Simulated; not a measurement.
Input (CCSD(T)/def2-QZVPPD):
A basis named .json is the Basis Set Exchange file of that set.

Input:
```yaml
crystal:
  periodic: [false, false, false]
  atoms:
    - {symbol: Rb, position_ang: [-0.00000000, -0.00000000, -2.26731938]}
    - {symbol: I, position_ang: [0.00000000, 0.00000000, 1.58284561]}
basis:
  gaussian:
    orbitals: def2-QZVPPD.json
total_charge: 1
magnetization: {spin_polarized: true, initial_magnetization: 1}
correlation: {method: ccsd_t, electrons: outside_noble_gas}
```

Output:

```
Functional definition: HF
integrals: 0.62 GiB planned
951 factors; integrals over basis functions are off by at most 1.1e-3 eV
mean field: 0.48 GiB planned
mean field evaluation 1: about -8715.8824 eV, gradient 1.2e1 eV
mean field evaluation 2: about -8715.8838 eV, gradient 1.2e1 eV
mean field evaluation 4: about -8716.5901 eV, gradient 9.4e-1 eV
mean field evaluation 8: about -8716.5999 eV, gradient 7.9e-5 eV
mean field evaluation 16: about -8716.5987 eV, gradient 3.2e-1 eV
mean field evaluation 32: about -8716.3403 eV, gradient 1.3e-6 eV
mean field evaluation 64: about -8716.3403 eV, gradient 1.4e-4 eV
mean field evaluation 96: about -8716.5210 eV, gradient 5.8e0 eV
mean field evaluation 128: about -8716.5999 eV, gradient 7.8e-3 eV
mean field -8716.59989104 eV, -320.3291376719 hartree, gradient 2.7e-6 eV, S^2 0.761314; 8 other end points of the search recorded, 0 dependent functions left out
determinant -8716.59989104 eV, -320.3291376719 hartree, with singles and doubles -8720.68022754 eV, -320.4790872727 hartree
determinant -8716.34026839 eV, -320.3195967157 hartree, with singles and doubles -8720.43336392 eV, -320.4700152020 hartree
determinant -8716.59989104 eV, -320.3291376719 hartree, with singles and doubles -8720.63848037 eV, -320.4775530926 hartree
determinant -8716.34026839 eV, -320.3195967157 hartree, with singles and doubles -8720.39243291 eV, -320.4685110152 hartree
13 core orbitals not correlated, not the lowest: weight in the atoms' cores, before any rotation towards them, 0.936 or more for the frozen orbitals, at most 0.063 for the correlated occupied ones
reference -8716.59989104 eV, -320.3291376719 hartree; 4, 3 occupied and 137, 138 virtual orbitals, 951 factors
second order -3.54874236 eV of doubles, -0.00000000 eV of singles
coupled cluster: 1.32 GiB planned
cycle   1  -4.03858809 eV  change    1.2e-6 eV  update   2.3e-6
perturbative correction -0.14956282 eV, -0.0054963324 hartree
Total energy: -8720.78804195 eV, -320.4830493791 hartree
```
